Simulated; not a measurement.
Results at the PBE0-D4/def2-TZVP geometry: HOMO–LUMO gap (ωB97M-V/def2-TZVPP) 10.17 eV; HOMO–LUMO gap (B3LYP/def2-TZVPP) 5.77 eV; size of the dipole moment (ωB97M-V/def2-TZVPP) 1.90 D.

Which molecule gave them?
A. `C=C(Cl)I`
B. `C/C(Cl)=C\O`
C. `C1O[SiH2][AsH]1`
D. `C1O[AsH][SiH2]1`

D. The others give `C=C(Cl)I`: 10.13, 5.52, 1.17; `C/C(Cl)=C\O`: 10.79, 6.49, 2.10; `C1O[SiH2][AsH]1`: 10.60, 6.33, 0.58.

B3LYP here is the variant with VWN-RPA as its local correlation; programs differ in this.

Wall-clock times of runs on species here: PBE0-D4/def2-TZVP vibrational analysis (2 runs), 1.9 to 2 min each. They ran on 2 to 4 threads of Arm Neoverse V1 or Intel Xeon Platinum 8259CL. Shared hosts; development build.
